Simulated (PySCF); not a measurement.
Cost against size for one kind of job: GIAO PBE0/pcSseg-1 NMR shielding, non-relativistic, gas phase in PySCF; work: shieldings, charges and field gradients. Hardware: one thread of an Intel Xeon at 2.50 GHz (shared host). The host was shared with other jobs, so the times are rough. Peak memory is the resident size of the whole Python process, interpreter and libraries included.

| species (SMILES) | atoms | electrons | basis functions | SCF cycles | wall time | peak memory |
| --- | --- | --- | --- | --- | --- | --- |
| N[SiH2]B(F)F | 9 | 48 | 112 | 12 | ? | ? |
| CS[SiH2]OCO[SiH3] | 17 | 82 | 190 | 13 | ? | ? |
| OCCO[SiH2]S[SiH3] | 17 | 82 | 190 | 13 | 83 s | 0.84 GiB |
| CO[SiH](OC)S[SiH3] | 17 | 82 | 190 | 12 | 89 s | 0.84 GiB |
| CCC[N](C)[AlH][S]C | 22 | 80 | 220 | 14 | ? | ? |
| C[Si@H]([SiH2][SiH3])[SiH2]O[SiH3] | 21 | 98 | 224 | 13 | 1.7 min | 0.95 GiB |
| [SiH3]CO[Si@@H]([SiH3])[SiH2][SiH3] | 21 | 98 | 224 | 13 | 1.9 min | 1.1 GiB |

Q: Estimate the withheld figures.

A: `N[SiH2]B(F)F`: 24 s, 0.52 GiB; `CS[SiH2]OCO[SiH3]`: 91 s, 0.78 GiB; `CCC[N](C)[AlH][S]C`: 2.1 min, 1.1 GiB.

Q: With all rows, how does the wall time grow with the number of basis functions N?

A: A straight line through log(time) against log(N) has slope 2.3 between N = 112 and 224, and the rows scatter about it by a factor of about 1.1 (standard error of the fit). This is a fit to these rows, whose iteration counts differ, not the method's formal scaling.
